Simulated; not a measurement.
Problem. All-electron atom: the mendelevium ion Md94+ in [He] 2s2 2p3. Method: scalar-relativistic Kohn-Sham, SCAN, spin-polarised, spherical densities, finite nucleus; open shells are filled with parallel spins first (spin-orbit coupling, left out, can overturn this in heavy ions); meta-GGA in the generalised Kohn-Sham scheme; Fermi nuclear charge, rms radius 5.89 fm (estimated from 0.836 A^(1/3) + 0.57 fm); computed with a radial shooting solver on a logarithmic mesh with Libxc functionals. Some entries of the table are withheld. Estimate them.

orbital  occ.  eigenvalue (hartree)  <r^2> (bohr^2)  r(max) (bohr)
1s up       1                   (1)       0.0001979       0.006768
1s down     1                   (2)       0.0001976       0.006765
2s up       1             -1454.752        0.002793        0.04096
2s down     1             -1447.865        0.002803        0.04101
2p up       3             -1247.740        0.002585        0.03580

Solution. 
(1) 1s up eigenvalue (hartree): -5830.780
(2) 1s down eigenvalue (hartree): -5826.793

The run behind this needed 0.09 s of wall time on one thread (processor not recorded).
